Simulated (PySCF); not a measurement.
Several species in one continuum solvent.

All values: PBE0/pcSseg-1 (PySCF, non-relativistic), each on one gas-phase PBE0-D3(BJ)/def2-SVP geometry that isn't relaxed in the solvent. The solvent is an IEF-PCM continuum (van der Waals radii × 1.2). Only the electrostatic response of the medium enters. Spin–orbit coupling is left out although an atom past zinc is present.

Problem. Order them by E(solvent) − E(gas) in tetrahydrofuran (ε = 7.426), most negative first (kJ/mol).
A. `[CH3:1][O:2][C:3]([CH3:4])([CH3:5])[CH2:6][CH:7]([F:8])[F:9]` with C1–O2–C3–C4 56°, O2–C3–C6–C7 -56°, C3–C6–C7–F8 -73°
B. `[CH3:1][CH2:2][O:3][C@H:4]([CH2:5][CH3:6])[CH:7]([F:8])[F:9]` with C1–C2–O3–C4 179°, C2–O3–C4–C5 -145°, O3–C4–C5–C6 62°, O3–C4–C7–F8 -64°
C. `[CH3:1][S:2][GeH2:3][Cl:4]` with C1–S2–Ge3–Cl4 58°
D. `[CH3:1][C@H:2]([CH2:3][F:4])[O:5][C:6]([CH3:7])([CH3:8])[F:9]` with C1–C2–C3–F4 59°, C1–C2–O5–C6 -127°, C2–O5–C6–C7 65°
E. `[CH3:1][CH2:2][P@@H+:3]1[CH2:4][CH2:5][C@@H:6]([SiH3:7])[C@@H:8]1[CH3:9]` (charge +1) with C1–C2–P3–C4 -63°, C2–P3–C4–C5 -128°, P3–C4–C5–C6 32°, C4–C5–C6–Si7 -174°, C5–C6–C8–C9 167°

Solution. E (-188.1), D (-16.5), A (-15.5), B (-13.4), C (-12.1).

| SMILES | charge | ΔE (kJ/mol) | polarisation term (kJ/mol) | HOMO shift (eV) | dipole gas (D) | dipole solvent (D) | atoms |
| --- | --- | --- | --- | --- | --- | --- | --- |
| CC[P@@H+]1CC[C@@H]([SiH3])[C@@H]1C | 1 | -188.1 | -194.1 | +3.27 | – | – | 27 |
| C[C@H](CF)OC(C)(C)F | 0 | -16.5 | -17.7 | +0.05 | 2.44 | 2.87 | 21 |
| COC(C)(C)CC(F)F | 0 | -15.5 | -16.8 | +0.17 | 3.11 | 3.63 | 21 |
| CCO[C@H](CC)C(F)F | 0 | -13.4 | -14.4 | +0.08 | 1.44 | 1.59 | 21 |
| C[S][GeH2][Cl] | 0 | -12.1 | -13.7 | +0.04 | 1.80 | 2.27 | 9 |

The ion comes first with 188.1 kJ/mol, the neutral species gain 16.5 at most. The polarisation term is half the interaction of the solute with the induced surface charges. No dipole is given for ions, as it depends on the origin.

Cost: 10 timed runs behind this (PBE0/pcSseg-1 NMR shielding; inputs of 9 to 27 atoms) needed 11 s to 1.7 min of wall time each (median 67 s), on one thread of various Arm Neoverse and Intel Xeon processors. The hosts were shared, so the times are rough.
